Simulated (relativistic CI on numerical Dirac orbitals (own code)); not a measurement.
Radial Dirac CI calculation of Cs XLV.

Command:

```sh
python run_levels.py task.json out
```

Input:

```
atom Cs  Z=55  charge=44  electrons=11
nucleus A=133  rms_radius_fm=4.8041
hamiltonian dirac-coulomb  breit=on  qed=on  c_scale=1
orbitals kli  potential=per-configuration
slater_scale 1
correlation none
mixing on
grid step=0.02 r_max=2.9
scf mixing=0.4 start=green max_iterations=150 tolerance=2e-08 node_fill=0.05
configurations
  [Ne] 3s
  [Ne] 3p
end
```

Output:

```
SCF 1: [Ne] 3s
 iter      energy (Ha)   residual   last orbital (Ha)
    1     -5900.791333   3.93e+00   -154.56433
    2     -5913.137215   2.33e+00   -143.30876
    3     -5919.701974   5.71e-02   -128.33154
    4     -5919.708007   1.75e-02   -128.22944
    5     -5919.709063   2.08e-04   -128.14937
    6     -5919.709058   1.45e-05   -128.14982
    7     -5919.709058   1.31e-06   -128.14975
    8     -5919.709058   2.14e-08   -128.14974
    9     -5919.709058   1.47e-09   -128.14974
SCF 2: [Ne] 3p
 iter      energy (Ha)   residual   last orbital (Ha)
    1     -5894.056411   3.96e+00   -149.32101
    2     -5906.833553   2.35e+00   -137.10529
    3     -5913.587964   5.88e-02   -121.05922
    4     -5913.596275   1.88e-02   -120.97536
    5     -5913.597135   1.72e-04   -120.88277
    6     -5913.597135   1.02e-05   -120.88314
    7     -5913.597135   1.65e-06   -120.88309
    8     -5913.597135   1.48e-08   -120.88308
orbital energies (Ha): 1s -1425.8286  2s -311.4180  2p1/2 -300.8171  2p3/2 -287.3621  3s -128.1497
configuration averages (Ha): Dirac-Coulomb, Breit, QED
  3s                           -5919.709058    5.011340    4.036096
  3p                           -5913.597135    5.031071    3.978977
levels: no., configuration, term, J, E (cm-1), weight
   1 3s                     2S   1/2              0.0  1.00
   2 3p                     2P*  1/2         829573.5  1.00
   3 3p                     2P*  3/2        1585014.3  1.00
lowest total energy -5910.661623 Ha
end: converged
```

Against the reference input this run has: grid step 0.02. The reference run ends at -5910.661726 Ha with Breit and QED terms.
